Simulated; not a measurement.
bromine atom (Br), doublet; BLYP/6-31G* in the program.

A correct input:

The program was given this input:
Input:
```yaml
crystal:
  periodic: [false, false, false]
  atoms:
    - {symbol: Br, position_ang: [0.00000000, 0.00000000, 0.00000000]}
basis:
  gaussian:
    orbitals: 6-31G*
hamiltonian:
  xc: blyp
magnetization: {spin_polarized: true, initial_magnetization: 1}
```

It converges to -2573.83889 Eh.

Edit:
```diff
 magnetization: {spin_polarized: true, initial_magnetization: 1}
+accuracy: tight
```

Question: What happens when this is run?

Answer: accuracy has a value that isn't offered. The program stops before any SCF cycle: `Error: YAML parse error: error: line 11 column 1: unknown variant 'tight', expected one of low, medium, high`.

Edit:
Input:
```diff
   atoms:
-    - {symbol: Br, position_ang: [0.00000000, 0.00000000, 0.00000000]}
+    - {symbol: Br, position: [0.00000000, 0.00000000, 0.00000000]}
 basis:
```

Question: What does the program do after this edit?

Answer: position was typed without its unit. The program stops before any SCF cycle: `Error: invalid value for 'crystal.atoms': an atom of a molecule in open space has symbol and position_ang alone`.

Edit:
```diff
   xc: blyp
+total_charge: 1
 magnetization: {spin_polarized: true, initial_magnetization: 1}
```

Question: What does the program do after this edit?

Answer: The charge was typed as 1. The program stops before any SCF cycle: `Error: a molecule whose nuclei and cores have a total charge of 35 cannot have a net charge of 1 together with 1 unpaired electrons`.
